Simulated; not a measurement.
AlMe2Br (C2H6AlBr) was relaxed with PBE0-D4 (def2-SVP) in these states: charge +1 doublet, neutral singlet. The geometries follow in no particular order.

A:

```xyz
10

Al   -0.525    0.195    0.263
C     1.065    0.091    1.382
H     1.832    0.804    1.032
H     1.522   -0.912    1.325
H     0.858    0.313    2.440
C    -0.577   -0.270   -1.627
H    -0.395   -1.351   -1.762
H     0.219    0.252   -2.185
H    -1.542   -0.031   -2.099
Br   -2.458    0.908    1.232
```

B:

```tsv
atom	x (Å)	y (Å)	z (Å)
Al1	0.428	0.274	-0.708
C2	1.203	-0.164	1.105
H3	1.292	-1.260	1.124
H4	0.556	0.229	1.899
H5	2.171	0.359	1.015
C6	-1.571	-0.079	-0.479
H7	-1.949	0.848	-0.020
H8	-1.723	-0.973	0.138
H9	-1.835	-0.201	-1.544
Br10	1.427	0.968	-2.529
```

**Question.** Judge from the bond lengths which geometry belongs to which state (an estimate).

**Answer.** A is the neutral singlet (Al1–C6 1.947 Å, Al1–Br10 2.277 Å, Al1–C2 1.947 Å); B is the charge +1 doublet (Al1–C6 2.043 Å, Al1–Br10 2.189 Å, Al1–C2 2.019 Å).

Run times: of two timed runs behind this (PBE0-D4/def2-SVP relaxation; inputs of 10 atoms), the shorter took 8.5 s of wall time and the longer 41 s, on 4 threads of Intel Xeon Platinum 8488C. The hosts were shared, so the times are rough. The program was a development build.
